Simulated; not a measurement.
Ideal-gas functions of BBrClH3Si (`Cl[SiH2]BBr`) at 600 K and 1 bar, from a frequency run at PBE0-D4/def2-TZVP.

Molar mass 157.28 g/mol, point group Cs (symmetry number 1), electronic degeneracy 1, moments of inertia 30.659, 711.416, 736.176 u Å². Harmonic wavenumbers (cm⁻¹, unscaled): 30, 96, 165, 380, 540, 608, 668, 750, 760, 821, 919, 1020, 2223, 2230, 2670.

Use S(trans) = R[1.5 ln M + 2.5 ln T − 1.1517]; rotational temperatures θ = 24.2544 K / I; S(rot) = R[ln(√π/σ · √(T³/θAθBθC)) + 1.5]; for each mode x = 1.438777 ν̃/T, S = R[x/(eˣ − 1) − ln(1 − e⁻ˣ)] and H = RT x/(eˣ − 1); 1 cm⁻¹ = 0.0119627 kJ/mol; R = 8.31446 J/(mol·K).

By hand: the entropy, in J/(mol·K).

Translation 186.5. Rotation: θ = 0.7911, 0.0341, 0.0329 K, giving 126.2. Vibration, mode by mode: 30.20, 20.54, 16.08, 9.37, 6.72, 5.88, 5.23, 4.47, 4.39, 3.91, 3.25, 2.68, 0.26, 0.25, 0.10, in all 113.3. Electronic 0.0. Sum 426.0 J/(mol·K).

By hand: H − E and G − E in kJ/mol, counted from the electronic energy.

Zero-point energy ½ × 13880 × 0.0119627 = 83.0; thermal vibration 31.0; translation, rotation and pV give 4 RT = 20.0. H − E = 134.0 kJ/mol, and G − E = 134.0 − 600 × 426.0/1000 = -121.6 kJ/mol.

Vibration gives 27 % of the entropy, 50.7 J/(mol·K) of it from the modes under 150 cm⁻¹: soft modes count most, and the harmonic formula is weakest for them. The sum counts one conformer and one mirror image; others add a mixing term.

Wall times of runs on this molecule (7 atoms): PBE0-D4/def2-TZVP relaxation, 16 s; PBE0-D4/def2-TZVP vibrational analysis, 1.7 min. They ran on 2 threads of Intel Xeon Platinum 8581C. The hosts were shared, so the times are rough. The program was a development build.
